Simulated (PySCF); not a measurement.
C2H7SbTe, SMILES [CH3][Sb]([CH3])[TeH].

Geometry: PBE0-D3(BJ)/def2-SVP. The structure was generated by enumeration; whether it is a known compound was not checked. The def2 effective core potentials stand for the cores of Sb, Te; spin–orbit coupling is left out.

Two levels are set side by side: PBE/def2-TZVP (PySCF) and HF/def2-TZVP (PySCF). Same geometry, gas phase. Differences are taken from unrounded values.

```json
[
 {"quantity": "orbital gap (eV)", "HF": "9.91"},
 {"quantity": "highest occupied level (eV)", "HF": "-8.43"},
 {"quantity": "lowest empty level (eV)", "HF": "1.48"},
 {"quantity": "dipole moment (D)", "HF": "1.92"},
 {"quantity": "mean polarisability (bohr³)", "HF": "109.0"}
]
```

Task: What does PBE give, and how far is it from HF? (An estimate is asked for; the answer gives what the named calculation found.)

Result: 
```json
[
 {"quantity": "orbital gap (eV)", "PBE": "3.21", "PBE minus HF": "-6.70"},
 {"quantity": "highest occupied level (eV)", "PBE": "-5.20", "PBE minus HF": "3.22"},
 {"quantity": "lowest empty level (eV)", "PBE": "-1.99", "PBE minus HF": "-3.48"},
 {"quantity": "dipole moment (D)", "PBE": "1.65", "PBE minus HF": "-0.27"},
 {"quantity": "mean polarisability (bohr³)", "PBE": "113.4", "PBE minus HF": "4.4"}
]
```

Without exact exchange PBE keeps part of each electron's self-repulsion, which lifts occupied levels and narrows the gap. Loosely held outer electrons make PBE densities more polarisable. Differences between two approximate levels are no errors against the true value.

Rough cost on one machine, each run with all the roots and properties that it gave: HF against PBE about 1/3.
